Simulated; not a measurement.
Consider the redistribution: `[OH][SnH2][CH2][SiH3]` + `[NH2][AlH][CH]=O` → `O=[CH][SnH2][OH]` + `[NH2][AlH][CH2][SiH3]`.

Program: an electronic-structure code. Geometries: PBE0-D4/def2-TZVP. ΔE: electronic, gas phase. CCSD(T)/CBS adds triple-zeta CCSD(T) − MP2 to the extrapolated MP2 energy (def2 sets, frozen cores). DFT in def2-TZVPP. B3LYP here is the variant with VWN-RPA as its local correlation; programs differ in this. Elements past krypton have def2 core potentials. For Sn outer-core shells are correlated without core-valence functions, which leaves a few kJ/mol of doubt a bond. One conformer a species, not always the lowest.

```json
{"level": "ωB97M-V", "ΔE (eV)": "-0.13"}
{"level": "r2SCAN", "ΔE (eV)": "-0.21"}
{"level": "B3LYP", "ΔE (eV)": "-0.16"}
{"level": "HF/CBS(def2)", "ΔE (eV)": "-0.07"}
```

What does CCSD(T)/CBS give? (Best estimate.)

The program gave: -0.08 eV. The listed levels differ from it by -0.05, -0.13, -0.08, 0.01 eV.

Largest T1 diagnostic among the species: 0.016.

CCSD(T)/CBS has its own doubt, a few kJ/mol and more with outer-core shells, so smaller differences from it don't rank the levels.

Wall-clock times of runs on species here (8 to 12 atoms): PBE0-D4/def2-TZVPP single point (4 runs), 2.7 to 3.7 s each; PBE0-D4/def2-TZVP vibrational analysis (3 runs), 96 s to 2.4 min each. They ran on 2 to 4 threads of various AMD EPYC and Arm Neoverse processors. The hosts were shared, so the times are rough. The program was a development build.
